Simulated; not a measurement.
Pa7+, configuration [Hg] 6p4.

Calculated with a radial shooting solver on a logarithmic mesh with Libxc functionals: Dirac Kohn-Sham, PBE, spin-unpolarised, spherical densities, point nucleus; open shells fill j = l - 1/2 first.

Energy parts (hartree):
total: -27292.0148
kinetic: 33301.2316
electron-nucleus: -70058.2673
Hartree: 9931.1320
exchange-correlation: -466.1112

Orbitals (lengths in bohr, moments of r in powers of bohr; r(90%) holds 90 % of the orbital's charge):
| orbital | occ. | eigenvalue (hartree) | r(90%) | <r^4> | <r^2> | small-component weight |
|---|---|---|---|---|---|---|
| 1s1/2 | 2 | -4148.283 | 0.0256 | 2.070e-07 | 0.0002695 | 1.24e-01 |
| 2s1/2 | 2 | -774.0685 | 0.0908 | 0.00002828 | 0.003980 | 2.93e-02 |
| 2p1/2 | 2 | -746.0536 | 0.0788 | 0.00001625 | 0.002751 | 2.94e-02 |
| 2p3/2 | 4 | -612.7446 | 0.0922 | 0.00003017 | 0.003918 | 2.49e-02 |
| 3s1/2 | 2 | -197.0305 | 0.221 | 0.001007 | 0.02575 | 1.00e-02 |
| 3p1/2 | 2 | -184.3474 | 0.213 | 0.0008569 | 0.02317 | 9.97e-03 |
| 3p3/2 | 4 | -153.7198 | 0.238 | 0.001346 | 0.02932 | 8.66e-03 |
| 3d3/2 | 4 | -133.6399 | 0.213 | 0.0008547 | 0.02203 | 8.56e-03 |
| 3d5/2 | 6 | -127.3944 | 0.220 | 0.0009731 | 0.02367 | 8.23e-03 |
| 4s1/2 | 2 | -52.19766 | 0.466 | 0.02058 | 0.1198 | 3.62e-03 |
| 4p1/2 | 2 | -46.51149 | 0.470 | 0.02105 | 0.1197 | 3.51e-03 |
| 4p3/2 | 4 | -38.56868 | 0.521 | 0.03179 | 0.1476 | 3.01e-03 |
| 4d3/2 | 4 | -29.51345 | 0.530 | 0.03365 | 0.1475 | 2.80e-03 |
| 4d5/2 | 6 | -28.04887 | 0.546 | 0.03775 | 0.1565 | 2.68e-03 |
| 4f5/2 | 6 | -16.16383 | 0.558 | 0.04127 | 0.1515 | 2.34e-03 |
| 4f7/2 | 8 | -15.78598 | 0.566 | 0.04365 | 0.1560 | 2.29e-03 |
| 5s1/2 | 2 | -13.92904 | 0.961 | 0.3763 | 0.5183 | 1.15e-03 |
| 5p1/2 | 2 | -11.74082 | 1.01 | 0.4541 | 0.5646 | 1.06e-03 |
| 5p3/2 | 4 | -9.87628 | 1.12 | 0.6844 | 0.6935 | 8.92e-04 |
| 5d3/2 | 4 | -6.66347 | 1.27 | 1.139 | 0.8746 | 7.11e-04 |
| 5d5/2 | 6 | -6.38251 | 1.31 | 1.279 | 0.9271 | 6.76e-04 |
| 6s1/2 | 2 | -4.51212 | 1.99 | 6.918 | 2.241 | 3.24e-04 |
| 6p1/2 | 2 | -3.80915 | 2.16 | 9.630 | 2.633 | 2.79e-04 |
| 6p3/2 | 2 | -3.40441 | 2.37 | 13.89 | 3.171 | 2.38e-04 |
| 5f5/2 | 0 | -2.99025 | 1.88 | 5.245 | 1.779 | 3.65e-04 |
| 5f7/2 | 0 | -2.95167 | 1.91 | 5.526 | 1.828 | 3.55e-04 |
| 6d3/2 | 0 | -2.45369 | 2.87 | 29.38 | 4.584 | 1.73e-04 |
| 6d5/2 | 0 | -2.39808 | 2.93 | 32.05 | 4.793 | 1.67e-04 |
| 7s1/2 | 0 | -2.13112 | 3.66 | 81.29 | 7.815 | 1.21e-04 |
| 7p1/2 | 0 | -1.86802 | 3.98 | 112.9 | 9.198 | 1.07e-04 |
| 7p3/2 | 0 | -1.73086 | 4.26 | 148.4 | 10.56 | 9.72e-05 |

The highest occupied level is 6p3/2 at -92.639 eV. The density falls to 0.001 e/bohr^3 at r = 3.08 bohr.

The run behind this needed 0.28 s (wall time) on one thread (processor not recorded).
